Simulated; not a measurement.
Question: The mean radii <r> (bohr) of the occupied orbitals of an atom or ion are listed with their occupations. Method: Dirac Kohn-Sham, PBE, spin-unpolarised, spherical densities, finite nucleus; Fermi nuclear charge, rms radius of each element as measured or else 0.836 A^(1/3) + 0.57 fm; computed with a radial shooting solver on a logarithmic mesh with Libxc functionals.

orbital  occ.      <r>
1s1/2       2  0.01554
2s1/2       2  0.06468
2p1/2       2  0.05291
2p3/2       4  0.06208
3s1/2       2   0.1676
3p1/2       2   0.1581
3p3/2       4   0.1745
3d3/2       4   0.1513
3d5/2       6   0.1562
4s1/2       2   0.3544
4p1/2       2   0.3522
4p3/2       3   0.3804
4d3/2       4   0.3733
4d5/2       6   0.3814
4f5/2       5   0.3579
5s1/2       1   0.6509

Name the element and its charge. Open shells, if any, fill j = l - 1/2 first.

Answer: Z = 84, polonium, charge +33: Po33+ in [Ar] 3d10 4s2 4p5 4d10 4f5 5s1. The 1s radius gives Z: for a bare nucleus <r> = (2 gamma + 1)/(2Z) with gamma = sqrt(1 - (Z/c)^2), 0.01536 bohr for Z = 84, and screening makes it slightly larger (0.01554 here). The occupations add up to 51, and the charge is Z minus that.

Cost: the calculation behind this took 0.1 s on one thread (processor not recorded).
